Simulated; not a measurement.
Isomers of C$_{6}$H$_{12}$CuN$_{2}$O$_{4}$ (doublet), relaxed with PBE-D4/def2-SVP; total energies from the program at B2PLYP/def2-TZVP.

| isomer | description | energy (Eh) |
| --- | --- | --- |
| A | cis-Cu(NH3)2(malonaldehydate)2 (C6H12CuN2O4) | -2286.29516 |
| B | trans-Cu(NH3)2(malonaldehydate)2 (C₆H₁₂CuN₂O₄) | -2286.29473 |

Correlated methods freeze 21 core orbitals. Single mean-field runs in def2-TZVP are fitted with def2-universal-jkfit.

Task: Work out the relative energies (1 Eh = 2625.5 kJ/mol) and the Boltzmann populations at 298 K from electronic energies alone (R = 8.314 J/mol/K).

Result: ΔE: A 0.0, B 1.1 kJ/mol. RT = 2.48 kJ/mol. Factors exp(−ΔE/RT): A 1, B 0.642; sum 1.642. Populations: A 60.9 %, B 39.1 %. Zero-point energy, vibrational entropy and symmetry numbers are left out and can shift these; an error of 4 kJ/mol changes a ratio by a factor of 5.0. Over the other density-functional and correlated levels in def2 sets, the gap between A and B ranges from -3 to 3 kJ/mol.

Run times: two timed runs behind this (inputs of 25 atoms) needed 13 s of wall time each, on one NVIDIA H100 GPU, with 2 threads of AMD EPYC 7R13. The hosts and some GPUs were shared with other jobs. The program was a development build.
